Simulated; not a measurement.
Values are calculated unless marked as measured or tabulated.
Species: K+. Configuration: [Ar]. Level of theory: non-relativistic Kohn-Sham, LDA (Slater exchange, Perdew-Wang correlation), spin-unpolarised, spherical densities, point nucleus (a radial shooting solver on a logarithmic mesh with Libxc functionals).

Unscreened Slater integrals over Kohn-Sham orbitals (cm^-1).

F0(3p,3p): 139250
F2(3p,3p): 69260
F0(3p,3s): 146680
G1(3p,3s): 96727
F0(3p,2p): 191250
F2(3p,2p): 33754
G0(3p,2p): 13278
G2(3p,2p): 13504
F0(3p,2s): 188450
G1(3p,2s): 10134
F0(3s,3s): 155320
F0(3s,2p): 207620
G1(3s,2p): 15942
F0(3s,2s): 205190
G0(3s,2s): 12769
F0(2p,2p): 571070
F2(2p,2p): 266270
F0(2p,2s): 532900
G1(2p,2s): 312160
F0(2s,2s): 507810

Cost: the calculation behind this needed 0.05 s of wall time on one thread (processor not recorded).
